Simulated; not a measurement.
C$_{2}$H$_{4}$SiTe, SMILES `C=C1[SiH2][Te]1`. The species carries charge 0 and has multiplicity 1. Te: def2 effective core potential.

Cartesian coordinates in Å:
```
C -0.429 0.506 -1.458
C -0.323 0.152 -0.189
Si 0.652 -0.511 1.190
Te -1.686 0.173 1.484
H -1.339 0.910 -1.889
H 0.423 0.398 -2.125
H 0.982 -1.954 1.206
H 1.721 0.326 1.780
```

**Question.** What are the harmonic wavenumbers in cm⁻¹ at PBE0-D4/def2-TZVP (finite differences of forces, unscaled)? (Best estimate.)

**Answer.** The program gave: 239, 266, 343, 443, 503, 571, 649, 672, 672, 931, 942, 1048, 1432, 1699, 2238, 2256, 3131, 3215.

**Question.** Is this a minimum?

**Answer.** Yes, all 18 modes are real.

**Question.** Give the ideal-gas thermochemistry at 298.15 K and 1 bar (rigid rotor, harmonic oscillator; point group Cs, symmetry number 1).

**Answer.** Zero-point energy 127.1 kJ/mol; H(298) − E = 143.6 kJ/mol; entropy 321.3 J/(mol·K), of which translation 173.9, rotation 114.0, vibration 33.5; G(298) − E = 47.8 kJ/mol.

Wall-clock times of runs on this molecule (8 atoms): PBE0-D4/def2-TZVP relaxation, 27 s; PBE0-D4/def2-TZVP vibrational analysis, 2 min. They ran on 2 threads of AMD EPYC 9B14. The hosts were shared with other jobs. The program was a development build.
